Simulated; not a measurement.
CH6AlBrSi can be A, `[SiH3][CH2][AlH][Br]`, or B, `[CH3][Al]([SiH3])[Br]`.

Isolated molecules relaxed with PBE0-D4/def2-TZVP; ΔE leaves out vibrations. CCSD(T)/CBS adds triple-zeta CCSD(T) − MP2 to the extrapolated MP2 energy (def2 sets, frozen cores). DFT in def2-TZVPP. B3LYP here is the variant with VWN-RPA as its local correlation; programs differ in this. For Br outer-core shells are correlated without core-valence functions, which leaves a few kJ/mol of doubt a bond. Scalar relativity is left out up to krypton. One conformer a species, not always the lowest.

A:

```xyz
10

Si   -0.685    1.045    0.772
C     0.731   -0.101    0.348
Al    0.317   -1.368   -1.055
Br    0.459   -0.658   -3.197
H    -1.894    0.251    1.133
H    -0.361    1.935    1.920
H    -1.028    1.891   -0.401
H     1.014   -0.651    1.253
H     1.582    0.515    0.040
H    -0.135   -2.859   -0.813
```

B:

Z-matrix (Å, degrees):
```
C
Al 1 1.943
H 1 1.095 2 110.5
H 1 1.095 2 110.5 3 -117.7
H 1 1.092 2 112.4 3 121.2
Si 2 2.450 1 125.2 3 58.6
Br 2 2.272 1 118.2 3 -121.4
H 6 1.492 2 110.5 1 -59.0
H 6 1.488 2 112.6 1 180.0
H 6 1.492 2 110.4 1 59.0
```

(1) Which isomer does CCSD(T)/CBS put lower? Give the gap. (Best estimate.)

(2) Give E(B) − E(A) in kJ/mol with MP2/def2-TZVPP, PBE-D4, CCSD/def2-TZVPP, B2PLYP, HF/def2-TZVPP, ωB97M-V, B3LYP. (Estimate.)

Largest T1 diagnostic: 0.010.

Answers

(1) The calculation gave: A, by 1.1 kJ/mol. So small a gap doesn't settle the order.

(2) The program gave: MP2/def2-TZVPP 8.3, PBE-D4 -13.1, CCSD/def2-TZVPP 0.9, B2PLYP -0.1, HF/def2-TZVPP 5.7, ωB97M-V 6.1, B3LYP -5.5. The order is the other way round with PBE-D4, B3LYP.

The D4 term adds +3.2 kJ/mol with B3LYP and +1.5 kJ/mol with PBE0; it sums over pairs of atoms, weighted by their polarisabilities, and B3LYP, whose exchange is more repulsive, gets the larger term. From PBE to PBE0 (25 % exact exchange), in def2-TZVPP and without D4, E(B) − E(A) moves by +4.9 kJ/mol.

Wall-clock times of runs on species here (10 atoms): PBE-D4/def2-TZVPP single point (2 runs), 2.6 to 2.8 s each; PBE0-D4/def2-TZVPP single point (2 runs), 3.5 to 3.6 s each; wB97M-V/def2-TZVPP single point (2 runs), 14 s each; PBE0-D4/def2-TZVP relaxation (2 runs), 28 to 44 s each; CCSD(T)/def2-TZVPP single point (2 runs), 2.7 min each. They ran on 4 threads of Arm Neoverse V1. The hosts were shared, and the program was a development build.
